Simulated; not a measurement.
Results of a calculation; reference values are marked as such.
Species: Ba4+. Configuration: [Kr] 4d10 5s2 5p4. Level of theory: scalar-relativistic Kohn-Sham, PBE, spin-polarised, spherical densities, finite nucleus; open shells are filled with parallel spins first (spin-orbit coupling, left out, can overturn this in heavy ions); Fermi nuclear charge, rms radius 4.8378 fm (a radial shooting solver on a logarithmic mesh with Libxc functionals).

Normalised radial functions P(r) = r R(r), r in bohr:

r,4d up,5p up
0.003585,0.0002,0.0058
0.00414,0.0002,0.0075
0.004743,0.0003,0.0095
0.005477,0.0005,0.0121
0.006275,0.0007,0.0153
0.00719,0.0010,0.0192
0.008303,0.0015,0.0243
0.009513,0.0022,0.0304
0.0109,0.0032,0.0377
0.01259,0.0048,0.0472
0.01442,0.0069,0.0580
0.01652,0.0098,0.0706
0.01908,0.0143,0.0863
0.02186,0.0203,0.1031
0.02504,0.0287,0.1216
0.02892,0.0409,0.1426
0.03314,0.0566,0.1627
0.03796,0.0777,0.1817
0.04384,0.1073,0.1983
0.05023,0.1435,0.2082
0.05755,0.1892,0.2092
0.06646,0.2487,0.1969
0.07614,0.3155,0.1696
0.08794,0.3959,0.1214
0.1007,0.4774,0.0577
0.1154,0.5582,-0.0212
0.1333,0.6329,-0.1140
0.1527,0.6807,-0.1993
0.175,0.6923,-0.2681
0.2021,0.6492,-0.3056
0.2315,0.5441,-0.2931
0.2652,0.3704,-0.2256
0.3063,0.1163,-0.0966
0.3509,-0.1737,0.0640
0.4021,-0.4847,0.2341
0.4643,-0.7978,0.3850
0.532,-1.0387,0.4615
0.6095,-1.1929,0.4455
0.7039,-1.2419,0.3177
0.8064,-1.1820,0.1065
0.9239,-1.0397,-0.1582
1.067,-0.8349,-0.4462
1.222,-0.6272,-0.6776
1.412,-0.4248,-0.8387
1.617,-0.2689,-0.8895
1.853,-0.1544,-0.8407
2.14,-0.0760,-0.7038
2.452,-0.0342,-0.5327
2.809,-0.0133,-0.3616
3.244,-0.0041,-0.2115
3.717,-0.0011,-0.1114
4.258,-0.0003,-0.0505
4.918,0.0000,-0.0182
5.634,0.0000,-0.0057

4d up: eigenvalue -129.34 eV, 1 radial node at r = 0.324 bohr, <r> = 0.798 bohr, 90 % of the charge inside 1.20 bohr. 5p up: eigenvalue -54.834 eV, 3 radial nodes at r = 0.112, 0.333, 0.854 bohr, <r> = 1.77 bohr, 90 % of the charge inside 2.54 bohr.

Run time: the calculation behind this took 0.27 s of wall time on one thread (processor not recorded).
